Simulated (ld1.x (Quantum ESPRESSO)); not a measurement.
# Ho (Z = 67): TM pseudisation with PBE, fully relativistic reference atom.

holmium, norm-conserving Troullier–Martins (Kleinman–Bylander form), made with ld1.x (Quantum ESPRESSO) 7.5 (PBE, fully relativistic). Core [Kr] 4d10, reference 4f11 5s2 5p6 5d0 6s0.5 6p0 (charge +1.5). Waves: 5s (bound): rc 1.75 bohr; 5d (bound, empty): rc 3.10 bohr; 4f (bound): rc 0.95 bohr; 5p (bound): rc 2.20 bohr. Local part: the p channel. Core correction: a·sin(br)/r model core, default radius (core density twice the valence density).

Open shells are filled in proportion to 2j + 1 (rel_dist='average').

Occupied shells without a wave of their own: 6s. They enter only through the test configuration that unscreens the potential, and ld1.x also counts them in the model core charge.

All-electron outer shells of the reference configuration (PBE, scalar-relativistic, ld1.x):

```json
{"shell": "4p", "level (eV)": "-313.16", "outermost node (bohr)": "0.27", "outermost maximum (bohr)": "0.51"}
{"shell": "4d", "level (eV)": "-169.33", "outermost node (bohr)": "0.25", "outermost maximum (bohr)": "0.53"}
{"shell": "5s", "level (eV)": "-60.68", "outermost node (bohr)": "0.61", "outermost maximum (bohr)": "1.14"}
{"shell": "5p", "level (eV)": "-36.13", "outermost node (bohr)": "0.66", "outermost maximum (bohr)": "1.29"}
{"shell": "4f", "level (eV)": "-13.34", "outermost node (bohr)": "–", "outermost maximum (bohr)": "0.53"}
{"shell": "6s", "level (eV)": "-11.79", "outermost node (bohr)": "1.53", "outermost maximum (bohr)": "3.10"}
{"shell": "5d", "level (eV)": "-10.04", "outermost node (bohr)": "0.75", "outermost maximum (bohr)": "1.95"}
{"shell": "6p", "level (eV)": "-7.87", "outermost node (bohr)": "1.85", "outermost maximum (bohr)": "3.94"}
```

Does this generation succeed?

No. ld1.x (Quantum ESPRESSO) 7.5 stopped with "run_pseudo: Errors in PS-KS equation": the pseudo-atom solver did not find the valence states with the expected number of nodes, which is the usual sign of a ghost state. Before that it printed "Warning: n=4, l=3 expected 0 nodes, found 1".

The calculation behind this lasted 0.66 s of wall time on one thread (processor not recorded).
